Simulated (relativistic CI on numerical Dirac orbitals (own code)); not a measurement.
## Level scheme of Lv97+

These numbers are calculated, not measured: Dirac-Coulomb-Breit CI, KLI orbitals optimised for each configuration, a model potential for QED, unscaled Slater integrals (own radial code, finite nucleus).

Configuration list (outside the closed core [Ne]): 3s2 3p6 3d, 3s2 3p5 3d2, 3s 3p6 3d2, 3s2 3p6 4s, 3s2 3p6 4p, 3s2 3p6 4d, 3s2 3p5 3d 4s, 3s2 3p6 4f, 3s2 3p5 3d 4p, 3p6 3d3, 3p5 3d4, 3p5 3d3 4s. Double excitations out of closed p, d and f shells are left out; levels of such configurations are missing from the list, as are those of other unlisted configurations, and high levels can miss mixing partners. These lack a partner that the ground configuration has and come out too high: 3s2 3p5 3d 4p.

The lowest level is 3s2 3p6 3d 2D_3/2, with 100 % of that term; Hund's rules for 3s2 3p6 3d give 2D with J = 3/2, in agreement.

```
No.  Configuration  Term     J   E (Ry)    %  Next component (%)  Landé g
  1     3s2 3p6 3d    2D   3/2    0.000  100                        0.763
  2    3p5 3d2(3F)   4D°   3/2   34.151   32              28 4F°    0.901
  3    3p5 3d2(3F)   4D°   1/2   34.916   72              25 2P°    0.191
  4    3p5 3d2(3F)   4F°   5/2   35.008   30              24 2D°    0.966
  5    3p5 3d2(3F)   2G°   7/2   35.013   36              29 2F°    0.990
  6    3p5 3d2(1S)   2P°   3/2   38.637   38              18 2D°    1.280
  7     3s2 3p6 3d    2D   5/2   45.180  100                        1.167
  8    3p5 3d2(3F)   4D°   5/2   78.414   48              24 2F°    1.202
  9    3p5 3d2(3F)   4G°   9/2   78.671   69              22 2G°    1.137
 10    3p5 3d2(3F)   4F°   7/2   79.318   49              23 4D°    1.190
 11    3p5 3d2(1G)   2H°  11/2   79.904   78              22 4G°    1.096
 12    3p5 3d2(3F)   4D°   3/2   80.012   49              32 2D°    1.079
 13    3p5 3d2(3P)   4P°   5/2   80.117   40              28 2F°    1.198
 14    3p5 3d2(3F)   2G°   7/2   80.305   42              29 2F°    1.070
 15    3p5 3d2(3P)   2S°   1/2   81.443   38              28 4P°    1.583
 16    3p5 3d2(1G)   2G°   7/2   81.863   37              35 2F°    1.077
 17    3p5 3d2(3P)   4D°   5/2   82.185   52              37 2D°    1.236
 18    3p5 3d2(1G)   2G°   9/2   82.350   66              21 2H°    1.063
 19    3p5 3d2(3P)   4S°   3/2   82.803   39              28 2D°    1.451
 20    3p5 3d2(3F)   2D°   3/2   85.145   49              22 4F°    0.856
 21    3p5 3d2(1G)   2F°   5/2   85.675   80              13 2D°    0.873
 22    3p5 3d2(3P)   2P°   1/2   86.400   73              21 4D°    0.591
 23    3p5 3d2(3F)   4G°  11/2  123.600   78              22 2H°    1.198
 24    3p5 3d2(1D)   2D°   5/2  124.935   53              18 2F°    1.181
 25    3p5 3d2(3F)   4F°   9/2  125.069   53              40 2G°    1.184
 26    3p5 3d2(1D)   2F°   7/2  125.661   51              42 4D°    1.212
 27    3p5 3d2(1D)   2P°   1/2  126.747   60              26 2S°    1.056
 28    3p5 3d2(3F)   2F°   7/2  128.428   48              32 4D°    1.163
 29    3p5 3d2(1S)   2P°   3/2  129.845   50              27 2D°    1.248
 30    3p5 3d2(3F)   2D°   5/2  131.117   59              16 2F°    1.143
 31    3p5 3d2(1S)   2P°   3/2  131.329   63              13 2D°    1.249
 32    3p5 3d2(3F)   4G°   5/2  297.378   48              39 2F°    0.728
 33    3p5 3d2(1S)   2P°   1/2  303.559   53              34 4D°    0.608
 34    3p5 3d2(3F)   2D°   3/2  304.062   46              29 4F°    0.787
 35     3s 3d2(3F)    4F   3/2  329.389   70               26 2D    0.509
 36     3s 3d2(3F)    2F   5/2  330.752   34               34 4F    1.005
 37     3s 3d2(3P)    4P   1/2  333.711   44               38 2S    2.001
 38    3p5 3d2(3F)   4G°   7/2  341.649   50              22 2G°    0.983
 39    3p5 3d2(3P)   2D°   5/2  341.999   24              23 4F°    1.028
 40    3p5 3d2(3P)   4D°   3/2  342.837   40              26 2D°    1.120
 41    3p5 3d2(1G)   2H°   9/2  343.330   57              31 2G°    0.974
 42    3p5 3d2(3P)   4P°   1/2  343.344   49              28 4D°    1.752
 43    3p5 3d2(3F)   2D°   5/2  347.425   31              26 4D°    1.113
 44    3p5 3d2(1G)   2F°   7/2  347.967   52              29 2G°    1.069
 45    3p5 3d2(3P)   2P°   3/2  348.864   37              23 4D°    1.302
 46     3s 3d2(3F)    4F   7/2  374.054   83               12 2F    1.171
 47     3s 3d2(3F)    4F   5/2  374.483   57               25 4P    1.150
 48     3s 3d2(3P)    4P   3/2  375.483   83                9 2D    1.509
 49     3s 3d2(1G)    2G   9/2  376.098   77               23 4F    1.125
 50     3s 3d2(3F)    2F   5/2  376.797   56               27 4P    1.068
 51     3s 3d2(1G)    2G   7/2  377.420   74               26 2F    0.921
 52     3s 3d2(3P)    2P   3/2  377.985   55               20 2D    1.088
 53     3s 3d2(3P)    2P   1/2  378.796   68               32 4P    1.289
 54    3p5 3d2(3F)   4D°   7/2  387.231   41              27 2F°    1.222
 55    3p5 3d2(3F)   2G°   9/2  388.121   41              24 4G°    1.101
 56    3p5 3d2(1D)   2P°   3/2  388.793   30              28 2D°    1.284
 57    3p5 3d2(1D)   2F°   5/2  389.293   39              31 2D°    1.057
 58    3p5 3d2(1S)   2P°   1/2  392.346   71              21 4D°    0.608
 59     3s2 3p6 4s    2S   1/2  405.241  100                        1.973
 60     3s2 3p6 4p   2P°   1/2  417.773  100                        0.637
 61     3s 3d2(3F)    4F   9/2  419.170   77               23 2G    1.246
 62     3s 3d2(1D)    2D   5/2  421.198   49               43 4P    1.316
 63     3s 3d2(3F)    2F   7/2  422.259   63               20 2G    1.077
 64     3s 3d2(1D)    2D   3/2  422.968   46               41 2P    1.030
 65     3s 3d2(1S)    2S   1/2  425.174   62               23 4P    1.911
 66  3s2 3p5 3d 4s   4P°   1/2  437.554   79              20 2P°    2.206
 67  3s2 3p5 3d 4s   4P°   3/2  439.096   49              32 4D°    1.391
 68  3s2 3p5 3d 4s   2F°   7/2  439.109   52              41 4F°    1.166
 69  3s2 3p5 3d 4s   2F°   5/2  439.387   39              38 4F°    0.999
 70  3s2 3p5 3d 4s   2P°   1/2  439.478   56              36 4D°    0.526
```

Energies count from the lowest computed level; ° marks odd parity. Percentages are summed over parent terms; the parents shown are those of the largest component, closed shells are left out there.

The mean weight of the leading LS term, summed over parents, in these 70 levels is 56 %, and that of the leading jj configuration (from the same eigenvectors) 100 %, so jj coupling describes them better and the LS labels are nominal.

At this charge energies of transitions that change n are usually good to better than 1 %, and those within a shell (Δn = 0) to a few per cent.

LS names give the leading component of a level, which can be under half, so a name can repeat, a term be missing and a line seem to break the LS rules.

The calculation behind this took 0.97 s on one thread of Arm Neoverse N1. The host was shared with other jobs.
